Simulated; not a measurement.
Reactions of C2H7GaOSi, SMILES `O[C]([GaH2])=C[SiH3]`.

Calculated with an electronic-structure code (gas phase, PBE0-D4/def2-TZVP geometries, no zero-point term in ΔE). CCSD(T)/CBS is the MP2 limit (def2-TZVPP, def2-QZVPP) plus CCSD(T) − MP2 in def2-TZVPP, frozen cores. This one scheme is used for every species. Double bonds are as drawn, so ΔE can hold a change between cis and trans. DFT in def2-TZVPP. For Ga outer-core shells are correlated without core-valence functions, which leaves a few kJ/mol of doubt a bond. Scalar relativity is left out up to krypton. Each species was taken in one conformer, which may not be the lowest. Close contacts that the SMILES don't draw, and that count in the energies: Ga···F 2.23 Å in `FC(F)[O][GaH2]`; Ga···S 2.65 Å in `F[SiH](S)[O][GaH2]`.

```json
{"reaction": "`O/[C]([GaH2])=C/[SiH3]` + `OC(F)F` → `FC(F)[O][GaH2]` + `O/C=C/[SiH3]`", "CCSD/CBS(def2) (eV)": "-0.96", "PBE-D4 (eV)": "-0.92"}
{"reaction": "`O/[C]([GaH2])=C/[SiH3]` + `[CH2]1[NH][AlH]1` → `[SiH3][N]1[CH2][AlH]1` + `C=[C](O)[GaH2]`", "CCSD/CBS(def2) (eV)": "-0.76", "PBE-D4 (eV)": "-0.61"}
{"reaction": "`O/[C]([GaH2])=C/[SiH3]` → `C=[CH][Ga]([OH])[SiH3]`", "CCSD/CBS(def2) (eV)": "-1.69", "PBE-D4 (eV)": "-1.49"}
{"reaction": "`O/[C]([GaH2])=C/[SiH3]` + H₂ → `C=[C](O)[GaH2]` + SiH₄", "CCSD/CBS(def2) (eV)": "-0.27", "PBE-D4 (eV)": "-0.16"}
{"reaction": "`O/[C]([GaH2])=C/[SiH3]` + `CCS` → `CC[S][GaH2]` + `O/C=C/[SiH3]`", "CCSD/CBS(def2) (eV)": "-1.25", "PBE-D4 (eV)": "-1.24"}
{"reaction": "`O/[C]([GaH2])=C/[SiH3]` + H₂ → `[SiH3]/C=[CH]\\[GaH2]` + H₂O", "CCSD/CBS(def2) (eV)": "-0.92", "PBE-D4 (eV)": "-0.65"}
{"reaction": "`O/[C]([GaH2])=C/[SiH3]` + `COCS` → `COCS[SiH3]` + `C=[C](O)[GaH2]`", "CCSD/CBS(def2) (eV)": "-0.60", "PBE-D4 (eV)": "-0.57"}
{"reaction": "`O/[C]([GaH2])=C/[SiH3]` + `O[SiH](F)S` → `F[SiH](S)[O][GaH2]` + `O/C=C/[SiH3]`", "CCSD/CBS(def2) (eV)": "-1.21", "PBE-D4 (eV)": "-1.19"}
{"reaction": "`O/[C]([GaH2])=C/[SiH3]` + H₂ → `O/C=C/[SiH3]` + `[GaH3]`", "CCSD/CBS(def2) (eV)": "-0.39", "PBE-D4 (eV)": "-0.30"}
{"reaction": "`O/[C]([GaH2])=C/[SiH3]` + `FCS` → `FCS[SiH3]` + `C=[C](O)[GaH2]`", "CCSD/CBS(def2) (eV)": "-0.56", "PBE-D4 (eV)": "-0.52"}
```

**Question.** Give the CCSD(T)/CBS values in the same order. (An estimate is asked.)

**Answer.** Computed: -0.95, -0.73, -1.66, -0.21, -1.23, -0.87, -0.59, -1.21, -0.31, -0.55 eV.

Largest T1 diagnostic: 0.015, for `[CH2]1[NH][AlH]1`.

Wall-clock times of runs on species here (2 to 13 atoms): PBE-D4/def2-TZVPP single point (21 runs), 0.1 to 4.2 s each on 2 to 4 threads; CCSD(T)/def2-QZVPP single point (5 runs), 0.15 to 29 s each on 2 threads, plus one NVIDIA H100 GPU for one of the runs; PBE0-D4/def2-TZVP relaxation (21 runs), 0.15 to 66 s each on 2 to 4 threads; PBE0-D4/def2-TZVP vibrational analysis (19 runs), 0.15 s to 3.4 min each on 2 to 4 threads. They ran on various AMD EPYC, Arm Neoverse and Intel Xeon processors (where recorded). Some hosts and some GPUs were shared, so the times are rough. The program was a development build.
